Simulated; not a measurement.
Species: Pu V. Configuration: [Hg] 5f4 6p5.75 6d0.25 (fractional occupations, a model configuration). All-electron calculation, Dirac Kohn-Sham, PBEsol, spin-unpolarised, spherical densities, finite nucleus; open shells are shared between the two j in proportion to 2j + 1; Fermi nuclear charge, rms radius 5.8948 fm. Program: a radial shooting solver on a logarithmic mesh with Libxc functionals.

X-ray form factor f0, the Fourier transform of the density (f0(0) = 90):

sin(theta)/lambda (1/angstrom),f0 (electrons)
0.05,89.141
0.1,86.721
0.15,83.152
0.2,78.943
0.25,74.551
0.3,70.298
0.4,62.769
0.5,56.578
0.6,51.370
0.8,42.924
1,36.445
1.25,30.210
1.5,25.260
2,18.344

Cost: the run behind this took 0.2 s (wall time) on one thread (processor not recorded).
